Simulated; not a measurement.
All-electron atom: the scandium ion Sc+ in [Ar] 3d1 4s1. Calculated with a radial shooting solver on a logarithmic mesh with Libxc functionals: non-relativistic Kohn-Sham, PBEsol, spin-polarised, spherical densities, point nucleus; open shells are filled with parallel spins first.

Unscreened Slater integrals over Kohn-Sham orbitals (hartree). They are taken over the spin-up orbitals.

F0(4s,4s): 0.27119
F0(4s,3d): 0.32898
G2(4s,3d): 0.062201
F0(4s,3p): 0.34539
G1(4s,3p): 0.023946
F0(4s,3s): 0.34788
G0(4s,3s): 0.016554
F0(3d,3d): 0.55046
F2(3d,3d): 0.24683
F4(3d,3d): 0.15208
F0(3d,3p): 0.64002
F2(3d,3p): 0.29186
G1(3d,3p): 0.36323
G3(3d,3p): 0.21612
F0(3d,3s): 0.65879
G2(3d,3s): 0.26970
F0(3p,3p): 0.77201
F2(3p,3p): 0.38676
F0(3p,3s): 0.80037
G1(3p,3s): 0.53131
F0(3s,3s): 0.83207

Derived for the open shells (J is the average intra-shell exchange parameter used in DFT+U). 3d: Racah B = F2/49 - 5 F4/441 = 0.003313 hartree, C = 35 F4/441 = 0.01207 hartree, C/B = 3.64, F4/F2 = 0.616, J = (F2 + F4)/14 = 0.02849 hartree.

The calculation behind this took 0.1 s of wall time on one thread (processor not recorded).
